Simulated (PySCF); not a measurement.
C2H10Al2O2, singlet, geometry from GFN2-xTB (such geometries of metal compounds can be far from the true shape).

Input for PySCF:
```python
from pyscf import gto, scf, mp

mol = gto.M(
    atom='''
Al    1.351902   -0.253928   -0.030638
Al   -1.351902    0.253928    0.030638
O     0.225722    1.195368    0.052758
C     0.489290    2.579659    0.209675
H     1.433324    2.713717    0.741415
H     0.558028    3.063339   -0.765964
H    -0.317610    3.042595    0.781097
H     2.086518   -0.407906    1.318008
H     2.032573   -0.365784   -1.411360
O    -0.225722   -1.195368   -0.052758
C    -0.489290   -2.579659   -0.209675
H    -1.433324   -2.713717   -0.741415
H     0.317610   -3.042595   -0.781097
H    -0.558028   -3.063339    0.765964
H    -2.032573    0.365784    1.411360
H    -2.086518    0.407906   -1.318008
''',
    basis='6-31g',
    charge=0,
    spin=0,
    verbose=5,
)

mf = scf.RHF(mol)
mf.kernel()

pt = mp.MP2(mf)
pt.kernel()
print('E(MP2) = %.10f' % pt.e_tot)
```

**Question.** Predict the MP2 correlation energy from PySCF with MP2/6-31G.

**Answer.** -0.5040 Eh

**Question.** What SCF-reference dipole moment does MP2/6-31G give?

**Answer.** 0.00 D

**Question.** What is the computed SCF-reference HOMO energy (MP2/6-31G)?

**Answer.** -10.67 eV

**Question.** Estimate the nuclear repulsion energy that MP2/6-31G returns for this input.

**Answer.** 388.4875 Eh

**Question.** What SCF-reference HOMO-LUMO gap does MP2/6-31G give?

**Answer.** 13.42 eV

**Question.** Give the SCF-reference Mulliken (on the basis functions themselves) charges in atom order at the level MP2/6-31G.

**Answer.** Al1 1.33, Al2 1.33, O3 -1.16, C4 -0.05, H5 0.17, H6 0.18, H7 0.17, H8 -0.32, H9 -0.32, O10 -1.16, C11 -0.05, H12 0.17, H13 0.17, H14 0.18, H15 -0.32, H16 -0.32
